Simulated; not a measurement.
`[CH3][Sc]([CH3])[OH]`. Charge 0, multiplicity 1. The geometry is a stationary point of PBE0-D4/def2-TZVP. It is one conformer, not always the lowest.

```xyz
11

C    -1.911    0.098    0.477
Sc    0.127   -0.505   -0.073
C     1.614    1.087   -0.349
O     0.580   -2.298   -0.271
H    -2.661   -0.209   -0.263
H    -2.238   -0.333    1.433
H    -1.989    1.190    0.576
H     2.323    0.905   -1.165
H     2.221    1.230    0.557
H     1.126    2.052   -0.548
H     0.808   -3.217   -0.374
```

What is the dipole moment at ωB97M-V/def2-TZVPP? (An estimate is asked.)

The program gave: 1.58 D, with components (0.37, -1.52, -0.21) D in this frame, pointing from negative to positive charge.

And with PBE, r2SCAN, B3LYP? (An estimate is asked.)

Computed: PBE 1.54 D, r2SCAN 1.53 D, B3LYP 1.54 D.

Give the Mulliken charges with ωB97M-V, r2SCAN, PBE in def2-TZVPP. (An estimate is asked.)

The calculation gave: 
| atom | ωB97M-V | r2SCAN | PBE |
| --- | --- | --- | --- |
| C1 | -0.62 | -0.49 | -0.60 |
| Sc2 | 0.92 | 0.99 | 0.94 |
| C3 | -0.62 | -0.49 | -0.60 |
| O4 | -0.49 | -0.56 | -0.48 |
| H5 | 0.11 | 0.06 | 0.09 |
| H6 | 0.11 | 0.06 | 0.09 |
| H7 | 0.11 | 0.06 | 0.09 |
| H8 | 0.11 | 0.06 | 0.09 |
| H9 | 0.11 | 0.06 | 0.09 |
| H10 | 0.11 | 0.06 | 0.09 |
| H11 | 0.16 | 0.20 | 0.18 |

B3LYP here is the variant with VWN-RPA as its local correlation; programs differ in this.

Wall times of runs on this molecule (11 atoms): PBE0-D4/def2-TZVPP single point, 2.6 s; B97M-V/def2-TZVPP single point, 7.5 s; wB97M-V/def2-TZVPP single point, 12 s; PBE0-D4/def2-TZVP relaxation, 23 s; PBE0-D4/def2-TZVP vibrational analysis, 1.8 min. They ran on 4 threads of Arm Neoverse V2. The hosts were shared, so the times are rough. The program was a development build.
